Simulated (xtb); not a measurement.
Br2In (SMILES [Br][In+][Br]), charge +1, singlet, from a rough starting geometry (GFN-xTB shapes and energies of metal compounds can be far from the true ones).

xtb was given this input:
```
$ xtb mol.xyz --gfn 2 --chrg 1 --opt vtight --json

# file mol.xyz
3

In    -0.00981705     0.01300829    -0.00921702
Br    -0.14633716     1.96771617    -1.49916797
Br     0.19661241    -2.03669401     1.56585563
```

Q: Estimate the HOMO-LUMO gap that GFN2-xTB (xtb) returns for this input.

A: 1.45 eV

Q: Predict the total energy at the end of the optimisation from GFN2-xTB.

A: -8.996388 Ha
